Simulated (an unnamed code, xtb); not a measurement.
Final energies of HI2Si (drawn as I[SiH]I), multiplicity 2 in kcal/mol relative to the start "bond Si2-I3 stretched by 1.4 A", each level at its own relaxed geometry (xtb for GFN2-xTB, else the unnamed code in def2-TZVP with def2 ECPs; the unnamed code runs unrestricted). A star marks a level that ends at another structure (bonds, symmetry or shape) than PBE0. These are local relaxations, not a global search.

GFN2-xTB has no spin polarisation.

The structure taken as zero, at PBE0/def2-TZVP with def2 ECPs:

```xyz
4

I     -2.0482    -0.8900    -0.0232
Si     0.0365     0.2548     0.5014
I      2.0039    -0.9420    -0.2914
H      0.0079     1.5773    -0.1868
```
Charge 0, spin multiplicity 2.

Some of these ends are very flat (a mode under 20 cm⁻¹), so their symmetry is not resolved and earns no star.

| start | ends at PBE0 as | GFN2-xTB | PBE | PBE0 |
|---|---|---|---|---|
| positions of Si2 and I3 exchanged | complex of HI + ISi (closest contact I···H 2.9 Å) (Cs) | 41.1* | 46.9 | [?] |
| bond Si2-I3 stretched by 1.4 A | same bonds (Cs) | 0.0 | 0.0 | 0.0 |

Estimate the withheld PBE0 energies.


- positions of Si2 and I3 exchanged, PBE0: 49.1

* positions of Si2 and I3 exchanged, GFN2-xTB: complex of ISi + HI (closest contact I···H 3.3 Å) (Cs); against PBE0: I–Si 2.57 against 2.45 Å; H–I 1.57 against 1.62 Å, perhaps another electronic state.

Spin–orbit coupling is left out, which matters for heavy atoms.
positions of Si2 and I3 exchanged at PBE0: On the way the run lingered on a plateau 51.0 kcal/mol above its end.
positions of Si2 and I3 exchanged at PBE0: Which piece holds the spin is not read from the run.
positions of Si2 and I3 exchanged at PBE0: Distances between the pieces and their soft modes are only loosely converged.
